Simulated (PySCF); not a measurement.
Compound: Ga(NHMe2)Cl3, C2H7Cl3GaN.
Structure used (PBE0-D3(BJ)/def2-SVP), in Å, numbered top down from 1:
```xyz
14
C2H7Cl3GaN angstrom
Ga     0.1333    0.3180   -1.7446
N      0.1805    0.3019    0.3151
C      0.9635   -0.8377    0.8139
C     -1.1827    0.3511    0.8634
H      0.6641    1.1688    0.5609
H      1.9755   -0.7892    0.3914
H      0.4854   -1.7652    0.4698
H      1.0098   -0.8349    1.9140
H     -1.1656    0.3775    1.9640
H     -1.6923    1.2408    0.4711
H     -1.7271   -0.5409    0.5242
Cl     2.2348    0.3243   -2.2618
Cl    -0.9445    2.1574   -2.1154
Cl    -0.9542   -1.5157   -2.1228
```

Method: PySCF 2.14.0, PBE0-D3(BJ)/def2-SVP geometry optimisation, gas phase.

Take the most abundant isotopes and a rigid rotor. 

Task: Give the principal moments of inertia and the rotational constants in MHz.

Result: Ia = 501.00, Ib = 523.11, Ic = 595.76 u·Å²; 505379 MHz·u·Å²/I gives A = 1009, B = 966.1, C = 848.3 MHz.

Task: Classify the top.

Result: An asymmetric top; Ray's κ = 0.469.

Task: What does the inertial defect say?

Result: Not planar: Δ = Ic − Ia − Ib = -428.35 u·Å². For a rigid frame Δ = −2 Σ m c², so Σ m c² = 214.17 u·Å² lies off the ab plane: 13.39 from hydrogen and 200.78 from heavier atoms. The atom farthest from that plane is 2.11 Å away.

Task: Predict some low-J microwave lines.

Result: The dipole components are |μa| = 5.07 D, |μb| = 0.65 D, |μc| = 3.95 D. Intensities carry the squares of the components, which stand as 1.00 : 0.02 : 0.61 (a : b : c). Some lines, for components of 0.1 D or more:

| type | branch | J(Ka,Kc) | MHz | lower level (cm⁻¹) |
| --- | --- | --- | --- | --- |
| a | Q | 2(1,1) ← 2(1,2) | 353 | 0.179 |
| b | Q | 2(1,1) ← 2(0,2) | 363 | 0.179 |
| b | Q | 2(2,1) ← 2(1,2) | 481 | 0.179 |
| a | R | 1(0,1) ← 0(0,0) | 1814 | 0.000 |
| b | R | 1(1,1) ← 0(0,0) | 1857 | 0.000 |
| c | R | 1(1,0) ← 0(0,0) | 1975 | 0.000 |
| b | R | 2(0,2) ← 1(1,1) | 3501 | 0.062 |
| a | R | 2(1,2) ← 1(1,1) | 3511 | 0.062 |
| a | R | 2(0,2) ← 1(0,1) | 3544 | 0.061 |
| b | R | 2(1,2) ← 1(0,1) | 3554 | 0.061 |
| a | R | 2(1,1) ← 1(1,0) | 3747 | 0.066 |
| b | R | 2(2,1) ← 1(1,0) | 3875 | 0.066 |
| c | R | 2(1,1) ← 1(0,1) | 3907 | 0.061 |
| c | R | 2(2,0) ← 1(1,0) | 3959 | 0.066 |
| c | R | 2(2,1) ← 1(1,1) | 3992 | 0.062 |
| b | R | 2(2,0) ← 1(1,1) | 4077 | 0.062 |

Not checked by PBE0-D3(BJ)/def2-SVP frequencies. Constants of a rigid frame at the computed geometry: no zero-point averaging, no centrifugal distortion. A rigid rotor knows nothing of internal rotation, which can split or shift real lines. Quadrupole hyperfine structure (14N, 35Cl, 69Ga) is left out.

Time: 2.4 min of wall time; peak memory 0.72 GiB. Hardware: an Arm Neoverse V2 with one thread, shared host. This is the geometry optimisation.
